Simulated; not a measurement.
Mc CVIII, configuration [He] 2s2 2p4 (not the ground configuration).

All-electron calculation, scalar-relativistic Kohn-Sham, LDA (Slater exchange, Perdew-Wang correlation), spin-polarised, spherical densities, point nucleus; open shells are filled with parallel spins first (spin-orbit coupling, left out, can overturn this in heavy ions). Program: a radial shooting solver on a logarithmic mesh with Libxc functionals.

Energy parts (hartree):
part                       energy
total                 -28168.9040
kinetic                45977.2225
electron-nucleus      -74979.5962
Hartree                 1037.8048
exchange-correlation    -204.3351

Orbitals (lengths in bohr, moments of r in powers of bohr; <r^-3> diverges for s and p1/2; r(max) is where P^2 peaks):
\begin{tabular}{lrrrr}
orbital & occ. & eigenvalue (hartree) & <r^-3> & r(max) \\ \hline
1s up & 1 & -8220.256 & - & 0.004772 \\
1s down & 1 & -8218.100 & - & 0.004771 \\
2s up & 1 & -2085.208 & - & 0.03180 \\
2s down & 1 & -2081.521 & - & 0.03181 \\
2p up & 3 & -1649.416 & 140000 & 0.03018 \\
2p down & 1 & -1645.532 & 139800 & 0.03020 \\
\end{tabular}

The highest occupied level is 2p down at -44777 eV. The density falls to 0.001 e/bohr^3 at r = 0.20 bohr.

Run time: the run behind this took 0.08 s on one thread (processor not recorded).
